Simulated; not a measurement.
Results of a calculation; reference values are marked as such.
Og, 118 electrons, occupied as [Rn] 5f14 6d10 7s2 7p6 (a chosen configuration; the ground configuration is not known).

Level of theory: scalar-relativistic Kohn-Sham, BLYP, spin-polarised, spherical densities, finite nucleus; Fermi nuclear charge, rms radius 6.14 fm (estimated from 0.836 A^(1/3) + 0.57 fm) (a radial shooting solver on a logarithmic mesh with Libxc functionals).

Energy parts (eV):
| part | energy |
|---|---|
| total | -1473741.54 |
| kinetic | 2056613.11 |
| electron-nucleus | -4022075.26 |
| Hartree | 512347.45 |
| exchange-correlation | -20626.84 |

Orbitals (lengths in bohr, moments of r in powers of bohr; <r^-3> diverges for s and p1/2):
[
 {"orbital": "1s", "occ.": "2", "eigenvalue (eV)": "-222707.1", "<r^-3>": "-"},
 {"orbital": "2s", "occ.": "2", "eigenvalue (eV)": "-46630.25", "<r^-3>": "-"},
 {"orbital": "2p", "occ.": "6", "eigenvalue (eV)": "-33540.99", "<r^-3>": "151000"},
 {"orbital": "3s", "occ.": "2", "eigenvalue (eV)": "-12673.54", "<r^-3>": "-"},
 {"orbital": "3p", "occ.": "6", "eigenvalue (eV)": "-9208.688", "<r^-3>": "40700"},
 {"orbital": "3d", "occ.": "10", "eigenvalue (eV)": "-7341.120", "<r^-3>": "3268"},
 {"orbital": "4s", "occ.": "2", "eigenvalue (eV)": "-3732.841", "<r^-3>": "-"},
 {"orbital": "4p", "occ.": "6", "eigenvalue (eV)": "-2614.811", "<r^-3>": "12100"},
 {"orbital": "4d", "occ.": "10", "eigenvalue (eV)": "-1906.416", "<r^-3>": "922.7"},
 {"orbital": "4f", "occ.": "14", "eigenvalue (eV)": "-1279.170", "<r^-3>": "216.4"},
 {"orbital": "5s", "occ.": "2", "eigenvalue (eV)": "-1032.773", "<r^-3>": "-"},
 {"orbital": "5p", "occ.": "6", "eigenvalue (eV)": "-655.1464", "<r^-3>": "3606"},
 {"orbital": "5d", "occ.": "10", "eigenvalue (eV)": "-391.4294", "<r^-3>": "247.8"},
 {"orbital": "5f", "occ.": "14", "eigenvalue (eV)": "-154.5812", "<r^-3>": "45.69"},
 {"orbital": "6s", "occ.": "2", "eigenvalue (eV)": "-221.5697", "<r^-3>": "-"},
 {"orbital": "6p", "occ.": "6", "eigenvalue (eV)": "-111.7633", "<r^-3>": "837.1"},
 {"orbital": "6d", "occ.": "10", "eigenvalue (eV)": "-35.8780", "<r^-3>": "41.31"},
 {"orbital": "7s", "occ.": "2", "eigenvalue (eV)": "-27.6070", "<r^-3>": "-"},
 {"orbital": "7p", "occ.": "6", "eigenvalue (eV)": "-6.9470", "<r^-3>": "92.92"}
]

The highest occupied level is 7p at -6.947 eV. The density falls to 0.001 e/bohr^3 at r = 4.80 bohr. The electron density at the nucleus is 7.187e+07 e/bohr^3 (large components only). Summed over all electrons, <r^2> = 98.17 bohr^2, which gives a Langevin (diamagnetic) susceptibility term of -77.8 x 10^-6 cm^3/mol.

Time and hardware: the calculation behind this needed 0.37 s on one thread (processor not recorded).
